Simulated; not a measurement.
`C[Se][SiH2][Se]C` and `C[Se][SiH2]S` differ in one atom or group.

PBE0-D4/def2-TZVP geometries, multiplicity 1. Each molecule was computed in one conformer, which needn't be the lowest.

Scalar relativity is left out up to krypton.

```csv
property,`C[Se][SiH2][Se]C`
LUMO energy (PBE0/def2-TZVPP) / eV,-0.24
LUMO energy (B3LYP/def2-TZVPP) / eV,-0.44
HOMO–LUMO gap (B3LYP/def2-TZVPP) / eV,5.93
HOMO energy (PBE0/def2-TZVPP) / eV,-6.60
HOMO–LUMO gap (PBE0/def2-TZVPP) / eV,6.37
HOMO energy (PBE/def2-TZVPP) / eV,-5.49
```

**Question.** What does the change do to each property? (Best estimate.)

**Answer.** Computed: 
```csv
property,`C[Se][SiH2]S`,shift
LUMO energy (PBE0/def2-TZVPP) / eV,-0.30,-0.06
LUMO energy (B3LYP/def2-TZVPP) / eV,-0.51,-0.07
HOMO–LUMO gap (B3LYP/def2-TZVPP) / eV,5.99,0.06
HOMO energy (PBE0/def2-TZVPP) / eV,-6.74,-0.14
HOMO–LUMO gap (PBE0/def2-TZVPP) / eV,6.44,0.07
HOMO energy (PBE/def2-TZVPP) / eV,-5.62,-0.13
```

With PBE0 the HOMO falls by 0.14 eV and the LUMO falls by 0.06 eV, so the gap widens by about 0.08 eV. PBE moves the HOMO by -0.13 eV and ωB97M-V by -0.13 eV.

B3LYP here is the variant with VWN-RPA as its local correlation; programs differ in this.

Spin–orbit coupling is left out; it splits and shifts lone-pair levels of the heavy atoms by tenths of an eV.

Positive LUMOs are unbound, so they and the gaps depend on the basis.

Wall-clock times of runs on species here (10 to 13 atoms): PBE0-D4/def2-TZVPP single point (2 runs), 3.9 to 4.3 s each on 2 to 4 threads, plus one NVIDIA H100 GPU for one of the runs; PBE0-D4/def2-TZVP relaxation (2 runs), 47 to 50 s each on 2 to 4 threads, plus one NVIDIA H100 GPU for one of the runs. They ran on AMD EPYC 7R13 or Arm Neoverse V1. The hosts and some GPUs were shared with other jobs. The program was a development build.
